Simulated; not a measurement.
All-electron atom: Ce4+ in [Xe] (the NIST ground configuration).

Method: scalar-relativistic Kohn-Sham, r2SCAN, spin-polarised, spherical densities, finite nucleus; meta-GGA in the generalised Kohn-Sham scheme; Fermi nuclear charge, rms radius 4.8771 fm; computed with a radial shooting solver on a logarithmic mesh with Libxc functionals.

Energy parts (hartree):
total: -8858.4215
kinetic: 9389.1959
electron-nucleus: -21369.4102
Hartree: 3330.1534
exchange-correlation: -208.3606

Orbitals (lengths in bohr, moments of r in powers of bohr; r(90%) holds 90 % of the orbital's charge):
| orbital | occ. | eigenvalue (hartree) | <r> | <1/r> | r(90%) |
|---|---|---|---|---|---|
| 1s | 2 | -1483.834 | 0.02458 | 63.33 | 0.0443 |
| 2s | 2 | -239.6812 | 0.1052 | 14.61 | 0.163 |
| 2p | 6 | -214.7081 | 0.09238 | 13.83 | 0.150 |
| 3s | 2 | -53.21283 | 0.2781 | 5.316 | 0.408 |
| 3p | 6 | -45.22539 | 0.2764 | 5.027 | 0.414 |
| 3d | 10 | -33.88730 | 0.2536 | 4.759 | 0.396 |
| 4s | 2 | -12.17691 | 0.6356 | 2.214 | 0.911 |
| 4p | 6 | -9.54313 | 0.6717 | 2.046 | 0.975 |
| 4d | 10 | -5.73579 | 0.7372 | 1.793 | 1.10 |
| 5s | 2 | -2.93560 | 1.468 | 0.9019 | 2.09 |
| 5p | 6 | -2.22758 | 1.642 | 0.7958 | 2.35 |

The highest occupied level is 5p at -60.616 eV. Summed over all electrons, <r^2> = 34.77 bohr^2, which gives a Langevin (diamagnetic) susceptibility term of -27.5 x 10^-6 cm^3/mol. For comparison, the ionisation energy in NIST's Atomic Spectra Database is 65.6 eV (semi-empirical). In exact Kohn-Sham theory the highest level is minus the ionisation energy, but local and semilocal functionals leave it too shallow, through self-interaction and a potential that decays too fast; potentials with the right tail come closer.

The calculation behind this needed 0.25 s of wall time on one thread (processor not recorded).
